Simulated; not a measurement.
Species: Pa+. Configuration: [Rn] 5f2 7s2. Calculated with a radial shooting solver on a logarithmic mesh with Libxc functionals: scalar-relativistic Kohn-Sham, BLYP, spin-polarised, spherical densities, finite nucleus; open shells are filled with parallel spins first (spin-orbit coupling, left out, can overturn this in heavy ions); Fermi nuclear charge, rms radius 5.6995 fm.

Normalised radial functions P(r) = r R(r), r in bohr:

| r | 6s up | 6p up | 6p down |
|---|---|---|---|
| 0.001674 | 0.0866 | 0.0046 | 0.0046 |
| 0.002288 | 0.1016 | 0.0076 | 0.0075 |
| 0.00315 | 0.1159 | 0.0126 | 0.0125 |
| 0.004338 | 0.1259 | 0.0206 | 0.0204 |
| 0.005927 | 0.1267 | 0.0328 | 0.0324 |
| 0.008162 | 0.1112 | 0.0515 | 0.0510 |
| 0.01124 | 0.0717 | 0.0778 | 0.0770 |
| 0.01536 | 0.0056 | 0.1100 | 0.1089 |
| 0.02115 | -0.0839 | 0.1433 | 0.1419 |
| 0.02912 | -0.1668 | 0.1605 | 0.1589 |
| 0.03978 | -0.1888 | 0.1356 | 0.1342 |
| 0.05479 | -0.0945 | 0.0419 | 0.0414 |
| 0.07545 | 0.1082 | -0.1076 | -0.1066 |
| 0.1031 | 0.2646 | -0.2167 | -0.2145 |
| 0.142 | 0.1601 | -0.1475 | -0.1460 |
| 0.1955 | -0.2011 | 0.1220 | 0.1208 |
| 0.2671 | -0.3707 | 0.3117 | 0.3085 |
| 0.3678 | 0.0137 | 0.1048 | 0.1035 |
| 0.5024 | 0.5104 | -0.3356 | -0.3324 |
| 0.6919 | 0.3303 | -0.4223 | -0.4175 |
| 0.9529 | -0.4767 | 0.1084 | 0.1086 |
| 1.302 | -0.9773 | 0.7149 | 0.7092 |
| 1.793 | -0.7890 | 0.8571 | 0.8541 |
| 2.469 | -0.3383 | 0.5524 | 0.5574 |
| 3.373 | -0.0804 | 0.2163 | 0.2230 |
| 4.645 | -0.0087 | 0.0462 | 0.0491 |
| 6.396 | -0.0003 | 0.0046 | 0.0052 |
| 8.738 | 0.0000 | 0.0002 | 0.0002 |
| 12.03 | 0.0000 | 0.0000 | 0.0000 |

6s up: eigenvalue -53.148 eV, 5 radial nodes at r = 0.0157, 0.0644, 0.165, 0.365, 0.797 bohr, <r> = 1.51 bohr, 90 % of the charge inside 2.14 bohr. 6p up: eigenvalue -29.710 eV, 4 radial nodes at r = 0.0604, 0.172, 0.397, 0.906 bohr, <r> = 1.85 bohr, 90 % of the charge inside 2.66 bohr. 6p down: eigenvalue -28.854 eV, 4 radial nodes at r = 0.0604, 0.172, 0.397, 0.906 bohr, <r> = 1.86 bohr, 90 % of the charge inside 2.68 bohr.

Time and hardware: the calculation behind this took 0.48 s of wall time on one thread (processor not recorded).
